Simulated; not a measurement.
All-electron atom: Tb+ in [Kr] 4d10 4f9 5s2 5p5.75 6s1 5f0.25 (fractional occupations, a model configuration).

All-electron calculation, Dirac Kohn-Sham, PBE, spin-unpolarised, spherical densities, point nucleus; open shells are shared between the two j in proportion to 2j + 1. Program: a radial shooting solver on a logarithmic mesh with Libxc functionals.

Energy parts (eV):
part                      energy
total                 -318872.82
kinetic                348795.16
electron-nucleus      -784498.87
Hartree                123824.21
exchange-correlation    -6993.33

Orbitals (lengths in bohr, moments of r in powers of bohr):
orbital      occ.  eigenvalue (eV)      <r^4>      <r^2>
1s1/2           2        -51814.75  1.063e-06  0.0006315
2s1/2           2        -8591.891  0.0001675   0.009827
2p1/2           2        -8164.600  0.0001034   0.007124
2p3/2           4        -7417.963  0.0001370   0.008354
3s1/2           2        -1912.254   0.006464    0.06536
3p1/2           2        -1726.628   0.005859    0.06079
3p3/2           4        -1572.485   0.007232    0.06780
3d3/2           4        -1253.041   0.005195    0.05394
3d5/2           6        -1219.413   0.005545    0.05589
4s1/2           2        -385.6639     0.1597     0.3312
4p1/2           2        -312.9628     0.1815     0.3480
4p3/2           4        -278.6683     0.2243     0.3868
4d3/2           4        -159.0491     0.3215     0.4434
4d5/2           6        -152.8572     0.3446     0.4588
4f5/2     3.85714         -12.1358      3.690      1.061
4f7/2     5.14286         -11.3464      4.163      1.111
5s1/2           2         -56.1356      5.810      1.974
5p1/2     1.91667         -36.5520      9.986      2.528
5p3/2     3.83333         -32.1165      13.04      2.881
5f5/2    0.107143          -1.7702      25560      131.4
5f7/2    0.142857          -1.7691      25640      131.6
6s1/2           1          -9.8486      332.4      14.90

The highest occupied level is 5f7/2 at -1.769 eV. Summed over all electrons, <r^2> = 85.99 bohr^2, which gives a Langevin (diamagnetic) susceptibility term of -68.1 x 10^-6 cm^3/mol.

Run on one thread of a shared host, so times are rough (Intel(R) Xeon(R) Platinum 8375C CPU @ 2.90GHz): 0.22 s of CPU time, 0.22 s wall, 18 iterations on 2648 mesh points.
